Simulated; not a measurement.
Reactions of GaH₅N₂S (`[NH2][Ga]([NH2])[SH]`).

Isolated molecules relaxed with PBE0-D4/def2-TZVP; ΔE leaves out vibrations. CCSD(T)/CBS is the MP2 limit (def2-TZVPP, def2-QZVPP) plus CCSD(T) − MP2 in def2-TZVPP, frozen cores. This one scheme is used for every species, atoms too. DFT in def2-TZVPP. Open shells (•) are unrestricted, without spin–orbit coupling. Spin–orbit coupling would lower the free atoms: a little for S; clearly for Ga. For Br, Ga outer-core shells are correlated without core-valence functions, so the limit isn't a true one: a few kJ/mol of doubt a bond, and 10 to 20 or more in all where bonds break to atoms. Scalar relativity is left out up to krypton. One conformer a species, not always the lowest.

| reaction | CCSD/CBS(def2) (eV) | PBE-D4 (eV) | r2SCAN-D4 (eV) |
| --- | --- | --- | --- |
| `[NH2][Ga]([NH2])[SH]` → Ga• + 5 H• + 2 N• + S• | 29.04 | 29.86 | 29.27 |
| `[NH2][Ga]([NH2])[SH]` + HCl → `[NH2][Ga]([SH])[Cl]` + NH₃ | -0.91 | -0.96 | -0.99 |
| `[NH2][Ga]([NH2])[SH]` + HCl → `[NH2][Ga]([NH2])[Cl]` + H₂S | -0.38 | -0.33 | -0.38 |
| `[NH2][Ga]([NH2])[SH]` + `F[SiH2][SiH2]F` → `[NH2][Ga]([F])[SH]` + `N[SiH2][SiH2]F` | 0.30 | 0.15 | 0.18 |
| `[NH2][Ga]([NH2])[SH]` + `F[SiH3]` → `[NH2][Ga]([SH])[SiH2]F` + NH₃ | 0.22 | -0.04 | 0.10 |
| `[NH2][Ga]([NH2])[SH]` + H–F → `[NH2][Ga]([F])[SH]` + NH₃ | -0.52 | -0.62 | -0.67 |
| `[NH2][Ga]([NH2])[SH]` + H₂ → `[NH2][GaH][NH2]` + H₂S | 0.64 | 0.68 | 0.70 |
| `[NH2][Ga]([NH2])[SH]` + HBr → `[NH2][Ga]([NH2])[Br]` + H₂S | -0.50 | -0.44 | -0.48 |
| `[NH2][Ga]([NH2])[SH]` + `CNC` → `C[N](C)[Ga]([NH2])[NH2]` + H₂S | 0.62 | 0.67 | 0.68 |

Q: Give the CCSD(T)/CBS values in the same order. (Best estimate.)

A: the program gave: 29.57, -0.90, -0.36, 0.29, 0.20, -0.51, 0.69, -0.48, 0.60 eV.

Largest T1 diagnostic: 0.013, for Ga•.

Wall-clock times of runs on species here (2 to 16 atoms): PBE-D4/def2-TZVPP single point (18 runs), 0.1 to 17 s each on 2 to 4 threads, plus one NVIDIA H100 GPU for one of the runs; PBE0-D4/def2-TZVP vibrational analysis (16 runs), 0.15 s to 4.1 min each on 2 to 4 threads, plus one NVIDIA H100 GPU for one of the runs. They ran on various AMD EPYC and Arm Neoverse processors (where recorded). Some hosts and some GPUs were shared with other jobs. The program was a development build.
